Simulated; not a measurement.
Ideal-gas functions of C$_{2}$H$_{3}$AlO, SMILES `C=[C]1[O][AlH]1` at 298.15 K and 1 bar, from a frequency run at PBE0-D4/def2-TZVP.

Molar mass 70.03 g/mol, point group Cs (symmetry number 1), electronic degeneracy 1, moments of inertia 23.263, 110.283, 133.546 u Å². Harmonic wavenumbers (cm⁻¹, unscaled): 285, 332, 456, 469, 653, 716, 719, 834, 905, 1088, 1396, 1722, 2005, 3150, 3254.

Use S(trans) = R[1.5 ln M + 2.5 ln T − 1.1517]; rotational temperatures θ = 24.2544 K / I; S(rot) = R[ln(√π/σ · √(T³/θAθBθC)) + 1.5]; for each mode x = 1.438777 ν̃/T, S = R[x/(eˣ − 1) − ln(1 − e⁻ˣ)] and H = RT x/(eˣ − 1); 1 cm⁻¹ = 0.0119627 kJ/mol; R = 8.31446 J/(mol·K).

Task: By hand: the entropy, in J/(mol·K).

Result: Translation 161.8. Rotation: θ = 1.0426, 0.2199, 0.1816 K, giving 101.5. Vibration, mode by mode: 6.29, 5.23, 3.25, 3.10, 1.54, 1.20, 1.19, 0.76, 0.57, 0.27, 0.08, 0.02, 0.01, 0.00, 0.00, in all 23.5. Electronic 0.0. Sum 286.8 J/(mol·K).

Task: By hand: H − E and G − E in kJ/mol, counted from the electronic energy.

Result: Zero-point energy ½ × 17984 × 0.0119627 = 107.6; thermal vibration 4.8; translation, rotation and pV give 4 RT = 9.9. H − E = 122.3 kJ/mol, and G − E = 122.3 − 298.15 × 286.8/1000 = 36.8 kJ/mol.

Vibration gives 8 % of the entropy.

Wall times of runs on this molecule (7 atoms): PBE0-D4/def2-TZVP relaxation, 17 s; PBE0-D4/def2-TZVP vibrational analysis, 60 s. They ran on 2 threads of Arm Neoverse V2. The hosts were shared, and the program was a development build.
